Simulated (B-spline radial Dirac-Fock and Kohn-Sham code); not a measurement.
Cm⁶⁺: non-radiative channels of the 4p3/2 vacancy

System: curium as Cm⁶⁺, [Rn] 5f4.

Input file task.json (cfg lists n, l and occupation; rrms is the nuclear radius in fm):

```json
{"items": [{
  "Z": 96,
  "q": 6,
  "cfg": [[1, 0, 2], [2, 0, 2], [2, 1, 6], [3, 0, 2], [3, 1, 6], [3, 2, 10], [4, 0, 2], [4, 1, 6], [4, 2, 10], [4, 3, 14], [5, 0, 2], [5, 1, 6], [5, 2, 10], [5, 3, 4], [6, 0, 2], [6, 1, 6]],
  "A": 247,
  "rrms": 5.8153,
  "do": ["binding", "quiet", "decay"],
  "holes": ["K", "L1", "L2", "L3", "M1", "M2", "M3", "M4", "M5", "N1", "N2", "N3", "N4", "N5", "N6", "N7"]
}]}
```

Command: `python xray_run.py task.json out`

Level of theory: one-electron (LDA, Dirac) transition rates at Dirac-Fock energies; a radial B-spline solver. Kinetic energies are configuration averages from the vacuum level; the two-hole energies are estimated from single-hole states.

```
transition  kinetic energy (eV)  width (meV)  share (%)
   N3-N4O4                44.06          203        2.7
   N3-N4O5                55.23          302        4.0
   N3-N5O4                97.02         1290       17.3
   N3-N5O5                109.2         1560       20.8
   N3-N5P1                186.0          270        3.6
   N3-N5P2                214.1          261        3.5
   N3-N7O1                225.5          234        3.1
   N3-N5P3                231.1          259        3.5
   N3-N6O3                363.3          541        7.2
   N3-N7O3                377.4          658        8.8
```

Coster-Kronig rates are the weakest part of this model and often come out 1.5 to 2.5 times too large. The listed channels hold 74 % of the non-radiative rate. Summed by principal shells, of 7.50 eV in all: NNO 74.5 %, NNP 16.1 %, NOO 7.0 %, NOP 1.4 %, NNN 0.9 %.

Values without a named source are computed, but for edge energies of neutral atoms, which are taken from tables.
